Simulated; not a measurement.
Two structures of CH8OSi2, singlet, reached by relaxing down either side of one saddle point (PBE0-D4/def2-TZVP). Energies are electronic, without zero-point energy. Computed with an electronic-structure code (basis: def2-TZVPP and def2-QZVPP); correlated methods freeze the cores. Extrapolation: Hartree–Fock as exp(−7.88 √X), correlation as X^−2.97. First:

Si1  (-0.244, 0.607, 0.001)
O2  (0.027, 1.400, 1.431)
C3  (1.314, 0.445, -1.019)
H4  (1.713, 1.428, -1.286)
H5  (-1.251, 1.355, -0.815)
Si6  (-1.108, -1.488, 0.592)
H7  (0.250, 2.331, 1.388)
H8  (1.105, -0.093, -1.948)
H9  (2.087, -0.101, -0.474)
H10  (-2.363, -1.357, 1.380)
H11  (-0.120, -2.262, 1.393)
H12  (-1.409, -2.264, -0.644)
(Å)

Second:

Si1  (-0.259, 0.171, -0.751)
O2  (0.243, 1.569, 1.321)
C3  (1.281, 0.100, -1.489)
H4  (1.126, 1.558, 0.927)
H5  (-1.218, 1.229, -1.158)
Si6  (-1.052, -1.527, 0.622)
H7  (-0.062, 2.480, 1.257)
H8  (1.622, 0.836, -2.209)
H9  (1.979, -0.702, -1.276)
H10  (-1.853, -0.969, 1.742)
H11  (0.107, -2.282, 1.165)
H12  (-1.914, -2.463, -0.150)
(Å)

Question: Which bonds change from the first to the second?

Answer: CH₈OSi₂ ([CH3][SiH]([OH])[SiH3]) → CH₆Si₂ ([CH2][SiH][SiH3]) + H₂O; bonds formed: O2–H4; bonds broken: Si1–O2, C3–H4.

Question: Give the saddle point's structure and its height above each. (To be estimated.)

Answer: Computed: 3.152 eV above the first and 0.230 eV above the second (CCSD(T) at an estimated basis limit (MP2 extrapolated from triple and quadruple zeta, plus CCSD(T) − MP2 in triple zeta)).
Si1  (-0.263, 0.312, -0.487)
O2  (0.342, 1.439, 0.985)
C3  (1.351, 0.325, -1.172)
H4  (1.206, 1.344, 0.380)
H5  (-1.319, 1.227, -1.008)
Si6  (-1.092, -1.535, 0.674)
H7  (0.026, 2.353, 1.010)
H8  (1.572, 0.944, -2.038)
H9  (1.977, -0.559, -1.095)
H10  (-1.969, -1.136, 1.808)
H11  (0.051, -2.328, 1.199)
H12  (-1.884, -2.386, -0.254)
(Å)

No T1 diagnostic of these runs exceeds 0.015.

Labels in which every atom is bracketed show which atoms are joined, not bond orders.

For scale, one of the runs: CCSD(T)/def2-TZVPP, 258 basis functions, launched by `dft run in.yaml --threads 4 --pin off --events-out ev --progress --plain --max-ram 9574MiB`. Time: 120 s of wall clock on 4 CPU threads of an Arm Neoverse V2; the host was shared. Peak host memory: 5.6 GiB.
